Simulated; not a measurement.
The numbers below are computed, except where a source is named.
Species: Db+. Configuration: [Hg] 5f14 6p5.5 6d2 7s2 7d0.5 (fractional occupations, a model configuration). Code: a radial shooting solver on a logarithmic mesh with Libxc functionals. Model: Dirac Kohn-Sham, LDA (Slater exchange, Perdew-Zunger correlation), spin-unpolarised, spherical densities, finite nucleus; open shells fill j = l - 1/2 first; Fermi nuclear charge, rms radius 5.96 fm (estimated from 0.836 A^(1/3) + 0.57 fm).

Unscreened Slater integrals over Kohn-Sham orbitals (hartree). Large and small components are both included. Empty in this configuration: 6d5/2.

| integral | value |
|---|---|
| F0(7d3/2,7d3/2) | 0.12875 |
| F2(7d3/2,7d3/2) | 0.069730 |
| F0(7d3/2,6d3/2) | 0.16537 |
| F2(7d3/2,6d3/2) | 0.032073 |
| G0(7d3/2,6d3/2) | 0.0075071 |
| G2(7d3/2,6d3/2) | 0.0094737 |
| F0(7d3/2,7s1/2) | 0.16099 |
| G2(7d3/2,7s1/2) | 0.010224 |
| F0(7d3/2,5f7/2) | 0.17289 |
| F2(7d3/2,5f7/2) | 0.014360 |
| G3(7d3/2,5f7/2) | 0.0040969 |
| G5(7d3/2,5f7/2) | 0.0032518 |
| F0(7d3/2,6d5/2) | 0.16449 |
| F2(7d3/2,6d5/2) | 0.034135 |
| G2(7d3/2,6d5/2) | 0.0096611 |
| G4(7d3/2,6d5/2) | 0.0079032 |
| F0(6d3/2,6d3/2) | 0.43007 |
| F2(6d3/2,6d3/2) | 0.22639 |
| F0(6d3/2,7s1/2) | 0.35783 |
| G2(6d3/2,7s1/2) | 0.13013 |
| F0(6d3/2,5f7/2) | 0.53936 |
| F2(6d3/2,5f7/2) | 0.16378 |
| G3(6d3/2,5f7/2) | 0.060796 |
| G5(6d3/2,5f7/2) | 0.046759 |
| F0(6d3/2,6d5/2) | 0.41603 |
| F2(6d3/2,6d5/2) | 0.21818 |
| G2(6d3/2,6d5/2) | 0.21735 |
| G4(6d3/2,6d5/2) | 0.14391 |
| F0(7s1/2,7s1/2) | 0.32094 |
| F0(7s1/2,5f7/2) | 0.40713 |
| G3(7s1/2,5f7/2) | 0.020420 |
| F0(7s1/2,6d5/2) | 0.35080 |
| G2(7s1/2,6d5/2) | 0.14129 |
| F0(5f7/2,5f7/2) | 0.99643 |
| F2(5f7/2,5f7/2) | 0.49839 |
| F4(5f7/2,5f7/2) | 0.32779 |
| F6(5f7/2,5f7/2) | 0.24172 |
| F0(5f7/2,6d5/2) | 0.50985 |
| F2(5f7/2,6d5/2) | 0.14476 |
| F4(5f7/2,6d5/2) | 0.071567 |
| G1(5f7/2,6d5/2) | 0.061314 |
| G3(5f7/2,6d5/2) | 0.049832 |
| G5(5f7/2,6d5/2) | 0.038637 |
| F0(6d5/2,6d5/2) | 0.40346 |
| F2(6d5/2,6d5/2) | 0.21209 |
| F4(6d5/2,6d5/2) | 0.14027 |

Time and hardware: the run behind this needed 0.3 s (wall time) on one thread (processor not recorded).
